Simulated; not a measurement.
A set of 12 reactions (ligand exchange), with CCSD(T)/CBS values in kJ/mol:

```
                                                                    reaction      ΔE
                                `C[Si](F)(F)F` + HBr → `F[Si](F)(F)Br` + CH₄   -71.9
                  `C[SiH2][GeH2][OH]` + CH₃SH → `C[S][GeH2][OH]` + `C[SiH3]`   -42.4
                   `C[SiH]([SiH3])C=S` + `C=N` → `C=N[SiH](C)[SiH3]` + `C=S`   -26.8
                           `B/C=C(\F)Cl` + `CC(O)F` → `BOC(C)F` + `C=C(F)Cl`   -99.1
    `C[O][Zn][CH3]` + `[SiH3]N[SiH3]` → `[CH3][Zn][N]([SiH3])[SiH3]` + CH₃OH   -13.4
                             `[CH3][InH][Br]` + HCl → `[CH3][InH][Cl]` + HBr    18.8
                      `CN[CH2][AlH][NH2]` + CH₃OH → `C[O][AlH][NH2]` + `CNC`  -148.3
`[NH]=[V]([NH2])([NH2])[OH]` + `CNC` → `C[N](C)[V](=[NH])([NH2])[NH2]` + H₂O    15.4
          `B[NH][Al]([CH3])[CH3]` + `OBCl` → `[CH3][Al]([CH3])[O]BCl` + `BN`   -80.0
                                           `CB(S)Br` + H₂S → `SB(S)Br` + CH₄   -61.2
                   `O[SiH2]OCS` + `N[SiH](O)F` → `O[SiH2]N[SiH](O)F` + `OCS`    49.7
    `[SiH3]OC1[SiH2]S1` + `N=C(N)[SeH]` → `N=C(N)[Se][SiH3]` + `OC1[SiH2]S1`    16.4
```

Computed with an electronic-structure code on PBE0-D4/def2-TZVP structures; ΔE is electronic, products minus reactants. CCSD(T)/CBS adds triple-zeta CCSD(T) − MP2 to the extrapolated MP2 energy (def2 sets, frozen cores). This one scheme is used for every species. DFT in def2-TZVPP. B3LYP here is the variant with VWN-RPA as its local correlation; programs differ in this. Elements past krypton have def2 core potentials. For Br, Ge, In, Se, V outer-core shells are correlated without core-valence functions, which leaves a few kJ/mol of doubt a bond. Scalar relativity is left out up to krypton. One conformer a species, not always the lowest. Close contacts that the SMILES don't draw, and that count in the energies: Cl···Al 2.55 Å in `[CH3][Al]([CH3])[O]BCl`.

Question: Give the mean, mean absolute and largest difference (level minus CCSD(T)/CBS, kJ/mol) for: PBE0-D4, B3LYP-D4, ωB97X-V, B2PLYP, PBE, B3LYP, HF/def2-TZVPP, MP2/def2-TZVPP, SCS-MP2/def2-TZVPP, CCSD/def2-TZVPP, HF/def2-QZVPP, MP2/def2-QZVPP, HF/CBS(def2), MP2/CBS(def2). (Estimate.)

Answer: Computed: 
```json
{"level": "PBE0-D4", "mean": "2.4", "mean absolute": "4.7", "largest": "14.5"}
{"level": "B3LYP-D4", "mean": "2.3", "mean absolute": "3.9", "largest": "15.2"}
{"level": "ωB97X-V", "mean": "2.9", "mean absolute": "3.7", "largest": "22.3"}
{"level": "B2PLYP", "mean": "1.6", "mean absolute": "4.5", "largest": "14.5"}
{"level": "PBE", "mean": "4.2", "mean absolute": "7.4", "largest": "21.8"}
{"level": "B3LYP", "mean": "4.0", "mean absolute": "6.8", "largest": "29.0"}
{"level": "HF/def2-TZVPP", "mean": "3.1", "mean absolute": "11.7", "largest": "41.6"}
{"level": "MP2/def2-TZVPP", "mean": "-1.7", "mean absolute": "2.9", "largest": "-6.7"}
{"level": "SCS-MP2/def2-TZVPP", "mean": "-0.5", "mean absolute": "3.1", "largest": "-7.7"}
{"level": "CCSD/def2-TZVPP", "mean": "1.7", "mean absolute": "3.7", "largest": "10.1"}
{"level": "HF/def2-QZVPP", "mean": "2.9", "mean absolute": "12.2", "largest": "41.4"}
{"level": "MP2/def2-QZVPP", "mean": "-2.2", "mean absolute": "3.0", "largest": "-6.8"}
{"level": "HF/CBS(def2)", "mean": "2.9", "mean absolute": "12.2", "largest": "41.3"}
{"level": "MP2/CBS(def2)", "mean": "-2.4", "mean absolute": "3.5", "largest": "-6.9"}
```

The largest T1 diagnostic in the set is 0.030, for `[NH]=[V]([NH2])([NH2])[OH]` (customary mark 0.02).

CCSD(T)/CBS is a level of theory with its own doubt, and the functionals carry their triple-zeta basis error, so these figures describe this set and don't rank the functionals.

Wall times of runs on species here (2 to 18 atoms): PBE0-D4/def2-TZVPP single point (44 runs), 0.2 to 14 s each on 2 to 4 threads, plus one NVIDIA H100 GPU for 4 of the runs; B3LYP-D4/def2-TZVPP single point (44 runs), 0.25 to 19 s each on 2 to 4 threads, plus one NVIDIA H100 GPU for 4 of the runs; CCSD(T)/def2-QZVPP single point (15 runs), 0.95 s to 4.8 min each on 2 to 4 threads, plus one NVIDIA H100 GPU for 4 of the runs; MP2/def2-QZVPP single point (26 runs), 3.3 s to 2.3 min each on 2 to 4 threads, plus one NVIDIA H100 GPU for 3 of the runs; PBE0-D4/def2-TZVP relaxation (44 runs), 0.6 s to 5.6 min each on 2 to 4 threads, plus one NVIDIA H100 GPU for 6 of the runs; PBE0-D4/def2-TZVP vibrational analysis (31 runs), 0.8 s to 6.2 min each on 2 to 4 threads, plus one NVIDIA H100 GPU for 3 of the runs. They ran on various AMD EPYC, Arm Neoverse and Intel Xeon processors (where recorded). Some hosts and some GPUs were shared, so the times are rough. The program was a development build.
